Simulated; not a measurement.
The cluster BeC₄: single points at one geometry.

```yaml
crystal:
  periodic: [false, false, false]
  atoms:
    - {symbol: Be, position_ang: [-1.181695, -0.433101, -0.187711]}
    - {symbol: C, position_ang: [0.268112, 0.604051, -0.085597]}
    - {symbol: C, position_ang: [0.351350, -1.032991, 0.353852]}
    - {symbol: C, position_ang: [-0.807622, 1.131212, -0.481958]}
    - {symbol: C, position_ang: [1.369855, -0.269172, 0.401415]}
basis:
  gaussian: {orbitals: def2-TZVP, initial_orbitals: start.molden}
hamiltonian: {xc: {name: LC-wPBE}}
scf: {omitted_lower_state_checks: [starts]}
output: {orbitals: {seedname: orbitals}}
```

The file start.molden holds the orbitals of an earlier run on this structure, at another level or in another basis.

```sh
$ dft run in.yaml --threads 4 --pin off --events-out ev --progress --plain --max-ram 3916MiB
```

It prints (some lines left out):

```
Functional definition: LC-wPBE
861 factors; their error is unknown
266 factors; integrals over basis functions are off by at most 4.1e-5 eV
mean field evaluation 1: about -4537.9368 eV, gradient 6.7e0 eV
mean field evaluation 2: about -4538.0377 eV, gradient 1.5e-1 eV
mean field evaluation 4: about -4538.0397 eV, gradient 9.4e-4 eV
mean field -4538.03966800 eV, -166.7698818051 hartree, gradient 1.2e-5 eV, S^2 0.000000; 0 other end points of the search recorded, 0 dependent functions left out
reference -4538.03966800 eV, -166.7698818054 hartree; 14, 14 occupied and 129, 129 virtual orbitals, 861 factors
Total energy: -4538.03966800 eV, -166.7698818054 hartree
Checks for a lower state left out: starts
```

Run time 1.1 s (4 threads of Arm Neoverse V1 on a shared host).

The first input with `hamiltonian: {xc: r2scan, dispersion: d4}` (abridged; 1.7 s):

```
Functional definition: r2SCAN
mean field -4539.95117967 eV, -166.8401285635 hartree, gradient 1.6e-5 eV, S^2 0.000000
Total energy: -4539.97569767 eV, -166.8410295835 hartree
Checks for a lower state left out: starts
```

First input, but with `hamiltonian: {xc: {name: BHLYP}, dispersion: d4}` (abridged; 1.1 s):

```
Functional definition: BHLYP
mean field -4539.58696751 eV, -166.8267440134 hartree, gradient 2.7e-5 eV, S^2 0.000000
Total energy: -4539.72582521 eV, -166.8318469397 hartree
Checks for a lower state left out: starts
```

As the first input, with `gaussian: {orbitals: def2-TZVPP, initial_orbitals: start.molden}`, `correlation: {method: ccsd_t}` and without the key `hamiltonian` (abridged; 9.5 s):

```
Functional definition: HF
mean field evaluation 16: about -4501.5995 eV, gradient 2.1e1 eV
mean field -4513.36271430 eV, -165.8630204836 hartree, gradient 3.2e-6 eV, S^2 0.000000; unrestricted orbitals would lower it
4 core orbitals not correlated: weight in the atoms' cores, before any rotation towards them, 1.000 or more for the frozen orbitals, at most 0.000 for the correlated occupied ones
second order -17.84931161 eV of doubles, -0.00000000 eV of singles
cycle   1  -17.14095912 eV  change    7.1e-1 eV  update   1.5e-1
cycle   2  -17.82549337 eV  change   -6.8e-1 eV  update   5.3e-2
cycle   3  -18.00673453 eV  change   -1.8e-1 eV  update   3.3e-2
cycle   4  -17.99844396 eV  change    8.3e-3 eV  update   1.4e-2
cycle   5  -17.99577098 eV  change    2.7e-3 eV  update   9.1e-3
cycle   6  -18.00103411 eV  change   -5.3e-3 eV  update   3.7e-3
cycle   7  -17.99983486 eV  change    1.2e-3 eV  update   1.8e-3
cycle   8  -17.99934244 eV  change    4.9e-4 eV  update   7.5e-4
cycle   9  -17.99981404 eV  change   -4.7e-4 eV  update   3.3e-4
cycle  10  -17.99982603 eV  change   -1.2e-5 eV  update   1.4e-4
cycle  11  -17.99974741 eV  change    7.9e-5 eV  update   6.0e-5
cycle  12  -17.99981802 eV  change   -7.1e-5 eV  update   3.2e-5
cycle  13  -17.99981009 eV  change    7.9e-6 eV  update   1.3e-5
perturbative correction -1.24366073 eV, -0.0457036890 hartree
Total energy: -4532.60618513 eV, -166.5702049928 hartree
Checks for a lower state left out: starts
```

The first input with `hamiltonian: {xc: pbe0, dispersion: d4}` (abridged; 1 s):

```
Functional definition: PBE0
mean field -4536.65673408 eV, -166.7190599212 hartree, gradient 1.4e-5 eV, S^2 0.000000
Total energy: -4536.75032142 eV, -166.7224991923 hartree
Checks for a lower state left out: starts
```

As the first input, with `hamiltonian: {xc: pbe, dispersion: d4}`, `output: {forces: true, orbitals: {seedname: orbitals}}` (abridged; 0.96 s):

```
Functional definition: PBE
mean field -4536.69671850 eV, -166.7205293215 hartree, gradient 1.0e-5 eV, S^2 0.000000
Total energy: -4536.81038982 eV, -166.7247066655 hartree
Atom 0 force    -0.136975    -0.055850    -0.019408 eV/Å
Atom 1 force     0.943481    -0.422330     0.337456 eV/Å
Atom 2 force    -0.555016    -0.562697     0.011021 eV/Å
Atom 3 force    -0.955660     0.573574    -0.379019 eV/Å
Atom 4 force     0.704170     0.467303     0.049950 eV/Å
Dipole moment:    -0.596004    -0.554352    -0.013057 e Å
Checks for a lower state left out: starts
```

Geometry: PBE0-D4/def2-TZVP.

LC-ωPBE has ω = 0.4 bohr⁻¹. Correlated methods freeze 4 core orbitals. The restricted singlet is unstable towards broken spin symmetry in Hartree–Fock (as tested in another run); at LC-ωPBE/def2-TZVP, r2SCAN-D4/def2-TZVP, BHLYP-D4/def2-TZVP, PBE0-D4/def2-TZVP and others this wasn't settled. At CCSD(T)/def2-TZVPP T1 of the charge 0 singlet is large (up to 0.029), so the single-reference result is doubtful. At CCSD(T)/def2-TZVPP the restricted singlet (for correlated methods, its reference) is unstable: a solution with broken spin symmetry lies lower. Another isomer (singlet) lies 0.90 eV lower at PBE0-D4/def2-TZVP; other spin states weren't run for this one.
